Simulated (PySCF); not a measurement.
The multiplicity was assumed; other spin states weren't computed.

Excitations are Tamm–Dancoff values on a coarser integration grid. The basis has no diffuse functions, so Rydberg states are missing or too high.

Z-matrix (Å, degrees):
```
Cr
Cr 1 1.6294
N 2 1.9835 1 99.26
H 3 1.0168 2 133.63 1 -179.98
C 3 1.3284 4 114.23 2 -179.99
N 5 1.3284 3 117.20 4 -180.00
H 6 1.0168 5 114.23 3 179.98
H 5 1.1060 6 121.40 7 -0.03
N 2 1.9835 1 99.26 6 179.99
H 9 1.0168 2 133.63 1 179.98
C 9 1.3284 10 114.23 2 179.99
N 11 1.3284 9 117.20 10 180.00
H 12 1.0168 11 114.23 9 -179.98
H 11 1.1060 9 121.40 10 -0.01
```
Charge 0, multiplicity 1.

Task: Estimate the HOMO, dipole moment, S1 excitation (TDA), LUMO and HOMO–LUMO gap that PBE-D3(BJ)/def2-TZVP // r2SCAN-D4/def2-SVP (PySCF) returns for this input.

Result: 
| Quantity | Value |
|---|---|
| HOMO | -3.62 eV |
| dipole moment | 0.00 D |
| S1 excitation (TDA) | 2.03 eV |
| LUMO | -1.59 eV |
| HOMO–LUMO gap | 2.03 eV |
